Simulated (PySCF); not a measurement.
Quadrupole couplings in Au(NCMe)(SMe), C₃H₆AuNS

Cartesian coordinates in Å; atom numbers follow the order of the lines, from 1:
```xyz
12

Au    0.262   -0.563   -0.930
N     0.286   -0.606    1.100
C     0.289   -0.632    2.254
C     0.292   -0.665    3.700
H     0.785   -1.583    4.051
H    -0.740   -0.647    4.079
H     0.835    0.206    4.095
S     0.269   -0.606   -3.195
C    -0.433    1.006   -3.678
H    -1.462    1.137   -3.315
H    -0.451    1.023   -4.778
H     0.183    1.848   -3.331
```

Method: field gradients with picture change at PBE0/pcSseg-1 (x2c-TZVPall-2c with s functions decontracted on Au, pcSseg-1 with s functions decontracted on S), 2c X2C, spin–orbit coupling included (SNSO), no solvent, Gaussian nuclear model, PBE0-D3(BJ)/def2-SVP geometry; PySCF integrals, density fitting.

Quadrupole moments (barn): 197Au 0.547, 33S -0.0678, 14N 0.02044. Density functionals give field gradients at transition metals only roughly, most of all for d10 centres.

Task: Give Vzz, the asymmetry η and eQq/h.

Result: 
```csv
nucleus,atoms,Vzz (au),η,eQq/h (MHz)
197Au,Au1,-5.085,0.45,-653.6
33S,S8,-2.362,0.83,37.6
14N,N2,-0.490,0.01,-2.35
```

Task: Where would the pure NQR of 197Au at Au1 lie?

Result: I = 3/2: ν = ½|eQq/h|(1 + η²/3)^½ = 337 MHz, an estimate for the free molecule; solids mostly lie some per cent lower.

Task: What do the heavy atoms' gradients become without picture change?

Result: 
| atoms | with picture change | without |
| --- | --- | --- |
| Au1 | -5.085 | -7.865 |

Vzz in au. Without picture change the untransformed operator acts on decoupled orbitals, whose amplitude near the nucleus is too large.

Run time: the PySCF run behind this (12 atoms in its input) took 7.6 min of wall time on one thread of Arm Neoverse V2, with a peak memory of 1.8 GiB. The host was shared with other jobs, which can slow a run.
